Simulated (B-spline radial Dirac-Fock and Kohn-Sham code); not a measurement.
Core and valence levels of Np⁵⁹⁺

System: neptunium as Np⁵⁹⁺, configuration [Ar] 3d10 4s2 4p4; nuclear rms radius 5.7436 fm (A = 237).

Input file task.json (cfg lists n, l and occupation; rrms is the nuclear radius in fm):

```json
{"items": [{
  "Z": 93,
  "q": 59,
  "cfg": [[1, 0, 2], [2, 0, 2], [2, 1, 6], [3, 0, 2], [3, 1, 6], [3, 2, 10], [4, 0, 2], [4, 1, 4]],
  "A": 237,
  "rrms": 5.7436,
  "do": ["binding"]
}]}
```

Run with: `python xray_run.py task.json out`

Calculated with an atomic code on a B-spline grid, using Dirac-Fock energy differences between relaxed states, corrected for Breit and QED terms. No correlation. Energies are counted from the vacuum level. Not every subshell is listed.

All terms are in eV, carry their sign (relaxation lowers the binding energy) and add up to the binding energy; ⟨r⟩ is the mean radius of the orbital in the initial state.

```
subshell  −ε (Koopmans)  relaxation    Gaunt  retardation  self-energy  vacuum polarisation  binding energy  ⟨r⟩ (bohr)
      1s       123029.3      -63.82  -554.21        53.80      -356.74                90.52        122198.8       0.013
      2s        26058.3      -24.19   -69.37         5.55       -58.93                14.42         25925.8       0.056
   2p1/2        25241.7      -29.41  -114.62        10.70        -5.50                 1.75         25104.6       0.045
      3s         9099.8       -5.08   -15.61         1.40       -14.36                 3.50          9069.7       0.142
   3p1/2         8738.6       -5.95   -24.97         2.08        -1.75                 0.47          8708.5       0.134
   3d3/2         7205.8       -6.45   -11.73         1.21         0.85                -0.15          7189.5       0.130
   3d5/2         7006.7       -5.85    -8.56         1.32         0.35                -0.14          6993.9       0.135
      4s         4370.0       -0.61    -5.39         0.59        -4.80                 1.17          4360.9       0.285
      4p         3986.9       -0.60    -6.33         1.24        -0.56                 0.02          3980.7       0.304
```

For the deepest level, K (1s), the Breit terms make up -0.410 % of the binding energy, QED -0.218 % and orbital relaxation -0.052 %.

Spin-orbit splittings: 3d 195.7 eV.

Going to the tabulated ground configuration of the next ion removes an electron from N2,3 (4p), computed at 3980.7 eV. NIST lists 3872 ± 7 eV as the ionisation energy of this species (theoretical), -108.71 eV from the computed value. Where a p, d or f shell is open in either ion the computed value averages over both j values and all terms, while the table refers to the lowest levels; that difference holds spin-orbit splitting (largest in heavy or highly charged ions), term energies where several electrons share open shells, and correlation, and it can reach 10 % or more.
